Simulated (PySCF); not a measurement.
Al2Br4F2, neutral, multiplicity 1.

```xyz
8

Al     0.0000     0.0000     1.4113
Al     0.0000     0.0000    -1.4113
F     -1.1719     0.0000     0.0000
Br     0.0000     1.9855     2.4370
Br     0.0000    -1.9855     2.4370
F      1.1719     0.0000     0.0000
Br     0.0000     1.9855    -2.4370
Br     0.0000    -1.9855    -2.4370
```

Geometry optimised at B3LYP-D3(BJ)/def2-SVP. The isomer is the one that the SMILES or the coordinates give; other isomers of the formula were not compared.

Computed with PBE/pcSseg-1 in PySCF. Non-relativistic, no solvent.

Computed absolute GIAO shielding of each atom: isotropic value and principal components (ppm):
```tsv
atom	σ(iso)	σ11	σ22	σ33	span
Al1	439.3	364.5	387.8	565.7	201.2
Al2	439.3	364.5	387.8	565.7	201.2
F3	289.4	257.6	297.9	312.7	55.1
Br4	2648.2	2466.3	2480.1	2998.2	531.9
Br5	2648.2	2466.3	2480.1	2998.2	531.9
F6	289.4	257.6	297.9	312.7	55.1
Br7	2648.2	2466.3	2480.1	2998.2	531.9
Br8	2648.2	2466.3	2480.1	2998.2	531.9
```
